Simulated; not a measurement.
Reactions of `CCB(C)S`.

Gas-phase electronic energies from the program, PBE0-D4/def2-TZVP geometries. CCSD(T)/CBS is the MP2 limit (def2-TZVPP, def2-QZVPP) plus CCSD(T) − MP2 in def2-TZVPP, frozen cores. This one scheme is used for every species. DFT in def2-TZVPP. Open shells (•) are unrestricted, without spin–orbit coupling. For Br, Ge outer-core shells are correlated without core-valence functions, which leaves a few kJ/mol of doubt a bond. Scalar relativity is left out up to krypton. One conformer a species, not always the lowest.

| reaction | CCSD(T)/CBS(def2) (eV) |
| --- | --- |
| `CCB(C)S` + `S[SiH]1CC1` → `CS[SiH]1CC1` + `CCBS` | ? |
| `CCB(C)S` + H₂O → `CB(O)S` + `CC` | -1.20 |
| `CCB(C)S` + `O[SiH3]` → `CCB(S)O[SiH3]` + CH₄ | -1.26 |
| `CCB(C)S` + CH₃OH → `COB(C)S` + `CC` | -1.33 |
| `CCB(C)S` + `[CH3][Ge]([OH])([OH])[Cl]` → `C[O][Ge]([CH3])([OH])[Cl]` + `CB(C)S` | ? |
| `CCB(C)S` + H₂O → `CCB(O)S` + CH₄ | -1.21 |
| `CCB(C)S` → `CBS` + `C=C` | 1.50 |
| `CCB(C)S` → `CC[B]S`• + `[CH3]`• | 4.69 |
| `CCB(C)S` → `[CH2]` (triplet) + `CB(C)S` | ? |
| `CCB(C)S` + HBr → `CCB(S)Br` + CH₄ | -0.85 |

Fill in the missing values. (Estimate.)

The program gave: `CCB(C)S` + `S[SiH]1CC1` → `CS[SiH]1CC1` + `CCBS`: +0.64 eV; `CCB(C)S` + `[CH3][Ge]([OH])([OH])[Cl]` → `C[O][Ge]([CH3])([OH])[Cl]` + `CB(C)S`: +0.49 eV; `CCB(C)S` → `[CH2]` (triplet) + `CB(C)S`: +4.44 eV.

Largest T1 diagnostic: 0.014, for `CC[B]S`•.

Wall-clock times of runs on species here (2 to 15 atoms): PBE0-D4/def2-TZVPP single point (23 runs), 0.2 to 9.5 s each on 2 to 4 threads, plus one NVIDIA H100 GPU for 2 of the runs; PBE0-D4/def2-TZVP vibrational analysis (21 runs), 0.8 s to 5.3 min each on 2 to 4 threads. They ran on various AMD EPYC, Arm Neoverse and Intel Xeon processors (where recorded). Some hosts and some GPUs were shared with other jobs. The program was a development build.
